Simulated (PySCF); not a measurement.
Cartesian coordinates (Å):
```xyz
8

B     -1.5110     0.0864    -0.5141
N     -0.3926     0.3029     0.1273
C      0.9690    -0.1864    -0.2791
H     -0.4010     0.8507     0.9883
H     -2.5002    -0.1174    -1.1005
H      1.6056     0.6811    -0.4336
H      1.3522    -0.8155     0.5203
H      0.8881    -0.7589    -1.1987
```
Charge +1, spin multiplicity 1.

Task: What is the computed HOMO, HOMO–LUMO gap, total energy and LUMO (B3LYP-D3(BJ)/def2-TZVP run with PySCF)?

Result: 
| Item | Result |
|---|---|
| HOMO | -15.02 eV |
| HOMO–LUMO gap | 6.51 eV |
| total energy | -120.4838 Ha |
| LUMO | -8.51 eV |
